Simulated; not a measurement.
Values are calculated unless marked as measured or tabulated.
The iodine ion I42+, configuration [Ne] 3d1 (not the ground configuration).

Level of theory: Dirac Kohn-Sham, BLYP, spin-unpolarised, spherical densities, point nucleus; open shells fill j = l - 1/2 first (a radial shooting solver on a logarithmic mesh with Libxc functionals).

Energy parts (Ry):
part                        energy
total                 -10907.74586
kinetic                11683.82117
electron-nucleus      -23589.02418
Hartree                 1187.91215
exchange-correlation    -190.45499

Orbitals (lengths in bohr, moments of r in powers of bohr):
orbital  occ.  eigenvalue (Ry)      <r^4>     <r^2>
1s1/2       2        -2627.554  2.627e-06  0.001002
2s1/2       2        -565.4222  0.0004083   0.01551
2p1/2       2        -545.3320  0.0002565   0.01139
2p3/2       4        -522.4547  0.0003048   0.01257
3s1/2       0        -230.9093    0.01092   0.08656
3p1/2       0        -224.0013   0.009397   0.07874
3p3/2       0        -218.0335    0.01049   0.08342
3d3/2       1        -208.6912   0.006371   0.06224
3d5/2       0        -207.2405   0.006594   0.06347
4d3/2       0        -116.5613     0.1000    0.2644
4d5/2       0        -115.9749     0.1023    0.2676
4f5/2       0        -113.4736    0.05776    0.1975
4f7/2       0        -113.2334    0.05844    0.1988

The highest occupied level is 3d3/2 at -2839.4 eV. The configuration is held as typed, so some empty levels lie below it. Summed over all electrons, <r^2> = 0.1683 bohr^2, which gives a Langevin (diamagnetic) susceptibility term of -0.133 x 10^-6 cm^3/mol.

Timing: the run behind this took 0.1 s of wall time on one thread (processor not recorded).
